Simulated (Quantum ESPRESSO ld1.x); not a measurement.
Cf2+, 96 electrons, occupied as [Rn] 5f10. Calculated with ld1.x of Quantum ESPRESSO 7.5: scalar-relativistic Kohn-Sham, LDA (Slater exchange, Perdew-Zunger correlation), spin-unpolarised, spherical densities, point nucleus.

Unscreened Slater integrals over Kohn-Sham orbitals (hartree). Empty in this configuration: 6d, 7s.

F0(6d,6d): 0.34191
F2(6d,6d): 0.18057
F4(6d,6d): 0.11934
F0(6d,7s): 0.30096
G2(6d,7s): 0.12316
F0(6d,5f): 0.42562
F2(6d,5f): 0.13101
F4(6d,5f): 0.068084
G1(6d,5f): 0.076481
G3(6d,5f): 0.055864
G5(6d,5f): 0.041617
F0(6d,6p): 0.40572
F2(6d,6p): 0.18476
G1(6d,6p): 0.19624
G3(6d,6p): 0.12220
F0(6d,6s): 0.42308
G2(6d,6s): 0.086925
F0(7s,7s): 0.27726
F0(7s,5f): 0.34771
G3(7s,5f): 0.023236
F0(7s,6p): 0.33501
G1(7s,6p): 0.039590
F0(7s,6s): 0.34460
G0(7s,6s): 0.015098
F0(5f,5f): 0.77662
F2(5f,5f): 0.37889
F4(5f,5f): 0.24541
F6(5f,5f): 0.17951
F0(5f,6p): 0.61689
F2(5f,6p): 0.27006
G2(5f,6p): 0.18057
G4(5f,6p): 0.13187
F0(5f,6s): 0.72125
G3(5f,6s): 0.22614
F0(6p,6p): 0.54723
F2(6p,6p): 0.29825
F0(6p,6s): 0.60378
G1(6p,6s): 0.36653
F0(6s,6s): 0.69164

Derived for the open shells (J is the average intra-shell exchange parameter used in DFT+U). 5f: F4/F2 = 0.648, F6/F2 = 0.474, J = (286 F2 + 195 F4 + 250 F6)/6435 = 0.03125 hartree.

Cost: the run behind this took 1.9 s on one thread (processor not recorded).
